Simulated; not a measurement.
Results of a calculation; reference values are marked as such.
Correlation energies from several functionals, in hartree. Species: Fr58+ [Ar] 3d10 4s1; No [Rn] 5f14 7s2. Level of theory: non-relativistic Kohn-Sham, exchange-only PBE, spin-polarised, spherical densities, point nucleus (a radial shooting solver on a logarithmic mesh with Libxc functionals). Every spin shell is full or empty, so the densities are truly spherical. Functionals are evaluated on that one density, not self-consistently.

functional    Fr58+       No
PW92        -3.8414  -10.970
PZ          -3.8553  -10.984
PBE         -1.7018  -6.6113
LYP         -1.6543  -5.6491
PW91        -1.9616  -7.0689
OP (B88)    -1.6229  -5.5633
TPSS        -1.7040  -6.6087
SCAN        -1.7118  -6.6865
r2SCAN      -1.7170  -6.6930
Tao-Mo      -1.6444  -6.4925

Cost: of two timed runs behind this, the shorter took 0.12 s of wall time and the longer 0.33 s, on one thread (processor not recorded).
